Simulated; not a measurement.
Reactions of C₃H₉Al (`CC[CH2][AlH2]`).

Program: an electronic-structure code. Geometries: PBE0-D4/def2-TZVP. ΔE: electronic, gas phase. CBS: MP2 limit from def2 TZ/QZ plus the TZ coupled-cluster correction, frozen cores. This one scheme is used for every species, atoms too. For atomizations the MP2-based limit and the directly extrapolated one differ by several kJ/mol either way, and by 10 to 25 for some Ge, Se and Sn compounds, so smaller differences from it don't rank the levels. Functionals use def2-TZVPP. Open shells (•) are unrestricted, without spin–orbit coupling. Spin–orbit coupling would lower the free atoms: a little for Al, C. Elements past krypton have def2 core potentials. Bonds to Sb are less sure, by a few kJ/mol each and by 10 to 20 or more in all where they break to atoms, as the def2 sets lack core-valence functions. One conformer a species, not always the lowest. Close contacts that the SMILES don't draw, and that count in the energies: Al···N 2.27 Å in `BNC[CH2][AlH2]`.

| reaction | ωB97X-V (kJ/mol) | CCSD/CBS(def2) (kJ/mol) | PBE0-D4 (kJ/mol) | PBE-D4 (kJ/mol) |
| --- | --- | --- | --- | --- |
| `CC[CH2][AlH2]` + `[CH3][SbH][OH]` → `CC[O][SbH][CH3]` + `[CH3][AlH2]` | 20 | 26 | 24 | 22 |
| `CC[CH2][AlH2]` + `N[SiH2][SiH3]` → `[AlH2][NH][SiH2][SiH3]` + propane | -123 | -126 | -121 | -119 |
| `CC[CH2][AlH2]` + `BN` → `BNC[CH2][AlH2]` + CH₄ | -10 | -5 | -11 | -11 |
| `CC[CH2][AlH2]` + `C=N` → `C=NCC` + `[CH3][AlH2]` | -11 | -7 | -11 | -13 |
| `CC[CH2][AlH2]` + `N[SiH2]N` → `N[SiH2]N[CH2][AlH2]` + ethane | 42 | 47 | 42 | 40 |
| `CC[CH2][AlH2]` + `PS` → `CSP` + `C[CH2][AlH2]` | 10 | 12 | 8 | 6 |
| `CC[CH2][AlH2]` + `[CH3][SbH][SH]` → `[CH3][SbH][S][AlH2]` + propane | -141 | -146 | -145 | -143 |
| `CC[CH2][AlH2]` → Al• + 3 C• + 9 H• | 4628 | 4575 | 4622 | 4653 |
| `CC[CH2][AlH2]` + `OB1CC1` → `[AlH2][O]B1CC1` + propane | -159 | -164 | -152 | -148 |
| `CC[CH2][AlH2]` + `CCS` → `CCCSCC` + `[AlH3]` | 27 | 30 | 30 | 30 |

Problem. Give the CCSD(T)/CBS values in the same order. (Estimate.)

Solution. The program gave: 25, -126, -8, -8, 47, 10, -147, 4620, -161, 28 kJ/mol.

Largest T1 diagnostic: 0.018, for Al•.

Wall-clock times of runs on species here (4 to 18 atoms): PBE0-D4/def2-TZVPP single point (25 runs), 0.25 to 7.5 s each on 2 to 4 threads, plus one NVIDIA H100 GPU for 2 of the runs; wB97X-V/def2-TZVPP single point (25 runs), 0.75 to 15 s each on 2 to 4 threads, plus one NVIDIA H100 GPU for 2 of the runs; CCSD(T)/def2-TZVPP single point (25 runs), 0.55 s to 5.9 min each on 2 to 4 threads, plus one NVIDIA H100 GPU for 4 of the runs; PBE0-D4/def2-TZVP vibrational analysis (18 runs), 1.7 s to 2.7 min each on 2 to 4 threads. They ran on various AMD EPYC, Arm Neoverse and Intel Xeon processors (where recorded). Some hosts and some GPUs were shared, and the program was a development build.
